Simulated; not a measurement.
All-electron atom: Ac V in [Hg] 6p5 (the NIST ground configuration). Method: scalar-relativistic Kohn-Sham, PBEsol, spin-polarised, spherical densities, finite nucleus; open shells are filled with parallel spins first (spin-orbit coupling, left out, can overturn this in heavy ions); Fermi nuclear charge, rms radius 5.6697 fm; computed with a radial shooting solver on a logarithmic mesh with Libxc functionals.

Normalised radial functions P(r) = r R(r), r in bohr:

r	5d up	6p up
0.0006539	0.0000	0.0010
0.001015	0.0000	0.0019
0.001576	0.0001	0.0039
0.002448	0.0002	0.0080
0.003831	0.0007	0.0161
0.005948	0.0023	0.0313
0.009236	0.0073	0.0581
0.01434	0.0218	0.0992
0.02227	0.0610	0.1453
0.03457	0.1516	0.1563
0.05368	0.3095	0.0614
0.08336	0.4480	-0.1405
0.1294	0.2863	-0.2033
0.201	-0.3184	0.1192
0.312	-0.6277	0.2894
0.4845	0.1868	-0.2432
0.7523	1.1274	-0.3895
1.168	0.9165	0.4539
1.814	0.2776	0.8718
2.816	0.0269	0.4046
4.373	0.0005	0.0517

5d up: eigenvalue -115.16 eV, 2 radial nodes at r = 0.163, 0.452 bohr, <r> = 0.959 bohr, 90 % of the charge inside 1.40 bohr. 6p up: eigenvalue -52.955 eV, 4 radial nodes at r = 0.0622, 0.177, 0.411, 0.948 bohr, <r> = 1.87 bohr, 90 % of the charge inside 2.65 bohr.

Run time: the run behind this took 0.29 s of wall time on one thread (processor not recorded).
